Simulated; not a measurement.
A nudged elastic band was laid between two geometries of C2H9NSi2 (14 atoms, charge 0, multiplicity 1).

The calculation used an electronic-structure code, RKS B3LYP-D4/def2-SVP.

| Property | Result |
| --- | --- |
| movable images | 7 |
| climbing image | yes |
| spring | 5.0 eV/Å² |
| optimiser | quadratic models (default) |
| start path | IDPP |
| force threshold | 0.05 eV/Å |
| iteration limit | 60 |
| end points | relaxed |

First end point:

```xyz
14
Properties=species:S:1:pos:R:3
N -1.082 2.245 -0.382
Si -0.871 0.541 -0.164
C 0.286 -0.071 1.240
C 0.744 -1.417 0.600
Si 0.606 -0.937 -1.262
H -1.982 2.625 -0.656
H -0.320 2.846 -0.678
H -2.248 -0.025 -0.028
H 1.141 0.626 1.310
H -0.139 -0.161 2.254
H 0.010 -2.213 0.812
H 1.724 -1.777 0.955
H 1.871 -0.292 -1.740
H 0.246 -2.019 -2.231
```

Last end point:

```xyz
14
Properties=species:S:1:pos:R:3
N -1.111 2.193 -0.574
Si -0.883 0.532 -0.161
C 0.333 -0.046 1.220
C 0.758 -1.410 0.593
Si 0.545 -0.968 -1.270
H -0.350 2.789 -0.880
H -1.901 2.729 -0.231
H -2.247 -0.024 0.093
H 1.194 0.646 1.238
H -0.047 -0.115 2.254
H 0.027 -2.197 0.852
H 1.748 -1.769 0.915
H 1.786 -0.330 -1.815
H 0.136 -2.060 -2.206
```

(1) What changes between the two ends?

(2) Give the energies along the band, and the barrier.

(3) What is the geometry of the highest image?

(4) What are the harmonic wavenumbers there?

Results:

(1) No bond is made or broken. The dihedral H7–N1–Si2–Si5 goes from -30 to 164°.

(2) The forces met the threshold. The highest image is number 4 of 0 to 8, 0.102 eV above the first end and 0.100 eV above the last; the last end lies 0.002 eV above the first. A vibrational analysis at the climbing image gives one clearly imaginary mode, 212i cm⁻¹: a first-order saddle point.

```json
{"image": "0", "path coordinate (Å)": "0.00", "energy (eV)": "0.000", "dihedral H7–N1–Si2–Si5 (°)": "-30"}
{"image": "1", "path coordinate (Å)": "0.35", "energy (eV)": "0.006", "dihedral H7–N1–Si2–Si5 (°)": "-40"}
{"image": "2", "path coordinate (Å)": "0.69", "energy (eV)": "0.028", "dihedral H7–N1–Si2–Si5 (°)": "-55"}
{"image": "3", "path coordinate (Å)": "1.04", "energy (eV)": "0.074", "dihedral H7–N1–Si2–Si5 (°)": "-80"}
{"image": "4", "path coordinate (Å)": "1.38", "energy (eV)": "0.102", "dihedral H7–N1–Si2–Si5 (°)": "-115"}
{"image": "5", "path coordinate (Å)": "1.96", "energy (eV)": "0.091", "dihedral H7–N1–Si2–Si5 (°)": "-147"}
{"image": "6", "path coordinate (Å)": "2.53", "energy (eV)": "0.072", "dihedral H7–N1–Si2–Si5 (°)": "-172"}
{"image": "7", "path coordinate (Å)": "3.11", "energy (eV)": "0.035", "dihedral H7–N1–Si2–Si5 (°)": "-175"}
{"image": "8", "path coordinate (Å)": "3.69", "energy (eV)": "0.002", "dihedral H7–N1–Si2–Si5 (°)": "164"}
```

(3) 
```xyz
14
Properties=species:S:1:pos:R:3
N -0.942 2.246 -0.444
Si -0.891 0.534 -0.158
C 0.389 -0.018 1.155
C 0.777 -1.400 0.537
Si 0.445 -1.011 -1.325
H -1.691 2.667 -0.984
H -0.620 2.877 0.283
H -2.247 -0.048 0.129
H 1.251 0.671 1.103
H 0.070 -0.063 2.210
H 0.061 -2.176 0.861
H 1.783 -1.753 0.815
H 1.649 -0.414 -1.980
H -0.047 -2.141 -2.172
```

(4) 212i, 114, 183, 221, 291, 348, 410, 450, 528, 613, 639, 658, 709, 755, 799, 846, 856, 894, 930, 945, 1015, 1083, 1197, 1236, 1422, 1433, 1534, 2140, 2191, 2201, 3030, 3039, 3086, 3098, 3572, 3667 cm⁻¹.

The run took 7 min on 2 threads of Arm Neoverse V1, on a shared host, peak memory 0.3 GiB.
